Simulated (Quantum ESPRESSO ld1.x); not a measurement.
The numbers below are computed, except where a source is named.
All-electron atom: Cf2+ in [Rn] 5f10. Code: ld1.x of Quantum ESPRESSO 7.5. Model: scalar-relativistic Kohn-Sham, LDA (Slater exchange, Perdew-Wang correlation), spin-polarised, spherical densities, point nucleus; open shells are filled with parallel spins first. Some entries of the table are withheld. Estimate them.

| orbital | occ. | eigenvalue (eV) | r(max) (bohr) |
|---|---|---|---|
| 1s down | 1 | -135751 | 0.007190 |
| 1s up | 1 | -135751 | 0.007190 |
| 2s up | 1 | -26027.6 | 0.04364 |
| 2s down | 1 | -26027.5 | 0.04364 |
| 2p up | 3 | -21075.7 | 0.03807 |
| 2p down | 3 | -21075.7 | 0.03807 |
| 3s up | 1 | -6711.78 | 0.1241 |
| 3s down | 1 | -6711.28 | 0.1241 |
| 3p up | 3 | -5359.16 | 0.1287 |
| 3p down | 3 | -5358.64 | 0.1287 |
| 3d up | 5 | -4306.51 | 0.1055 |
| 3d down | 5 | -4306.09 | 0.1055 |
| 4s up | 1 | -1780.78 | 0.2755 |
| 4s down | 1 | -1780.41 | 0.2755 |
| 4p up | 3 | -1340.62 | 0.2980 |
| 4p down | 3 | -1340.28 | 0.2980 |
| 4d up | 5 | -940.237 | 0.3004 |
| 4d down | 5 | -939.862 | 0.3005 |
| 4f up | 7 | -529.900 | 0.2574 |
| 4f down | 7 | -529.379 | 0.2575 |
| 5s up | 1 | -417.618 | 0.5627 |
| 5s down | 1 | -416.054 | 0.5623 |
| 5p up | 3 | -277.277 | 0.6297 |
| 5p down | 3 | -275.341 | 0.6290 |
| 5d up | 5 | -141.729 | 0.7043 |
| 5d down | 5 | -139.514 | 0.7032 |
| 6s up | 1 | -71.9146 | 1.184 |
| 6s down | 1 | -69.9479 | 1.186 |
| 6p up | 3 | (1) | 1.440 |
| 6p down | 3 | (2) | 1.449 |
| 5f up | 7 | -19.4907 | 0.8725 |
| 5f down | 3 | -17.4062 | 0.8726 |
| 7s up | 0 | -15.6428 | 2.902 |
| 7s down | 0 | -15.3197 | 2.938 |
| 6d up | 0 | (3) | 2.131 |
| 6d down | 0 | (4) | 2.182 |

Answer. 
(1) 6p up eigenvalue (eV): -39.3777
(2) 6p down eigenvalue (eV): -37.9635
(3) 6d up eigenvalue (eV): -13.5929
(4) 6d down eigenvalue (eV): -13.0270

The run behind this took 1.1 s (wall time) on one thread (processor not recorded).
